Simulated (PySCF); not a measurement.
H₂S₂, charge -1, doublet, at the geometry of the source list (a state made from the parent by changing its charge; the spin is typed, not shown lowest) (in this run its highest filled SCF level lies above zero, so its values depend strongly on the basis, on diffuse functions most of all); MP2/def2-SVP in PySCF.

Starting point, a job that works:

The PySCF input:
```python
from pyscf import gto, scf, mp

mol = gto.Mole()
mol.atom = '''
    S    -0.901900    0.443900    0.487000
    S     0.900200    0.457200   -0.477800
    H    -1.530600   -0.450500   -0.292300
    H     1.532400   -0.450600    0.283100
'''
mol.basis = 'def2-svp'
mol.charge = -1
mol.spin = 1
mol.verbose = 4
mol.build()

mf = scf.UHF(mol)
mf.kernel()

pt = mp.MP2(mf)
pt.kernel()
print('E(MP2) = %.10f' % pt.e_tot)
```

It converges to -796.15087 Eh.

Edit:
```diff
 mol.atom = '''
-    S    -0.901900    0.443900    0.487000
-    S     0.900200    0.457200   -0.477800
-    H    -1.530600   -0.450500   -0.292300
-    H     1.532400   -0.450600    0.283100
+S    -1.70434399    0.83884943    0.92029662
+S     1.70113146    0.86398278   -0.90291114
+H    -2.89241481   -0.85132162   -0.55236695
+H     2.89581631   -0.85151059    0.53498147
 '''
```

Q: What does the program do after this edit?

A: Coordinates in bohr were typed where the program reads ångström. The run doesn't converge: `SCF not converged.`.

Edit:
```diff
 mol.spin = 1
+mol.unit = 'Bohr'
 mol.build()
```

Q: Predict the outcome of the edited job.

A: unit='Bohr' was typed over coordinates in ångström. The run ends without an error, but with the wrong result: -792.19139 Eh against -796.15087 Eh for the correct input (3.96 Eh). Signs: nuclear repulsion 161.69 Eh in place of 85.56 Eh; <S^2> 0.75 in place of 0.76; MP2 correlation energy -0.3206 Eh in place of -0.2897 Eh.

Edit:
```diff
 mol.charge = -1
-mol.spin = 1
+mol.spin = 3
 mol.build()
```

Q: What happens when this is run?

A: The spin was typed as 3, another state of the same parity. The run ends without an error, but with the wrong result: -795.95320 Eh against -796.15087 Eh for the correct input (124.0 kcal/mol). Signs: electrons (alpha, beta) 19, 16 in place of 18, 17; <S^2> 3.77 in place of 0.76; MP2 correlation energy -0.3068 Eh in place of -0.2897 Eh.
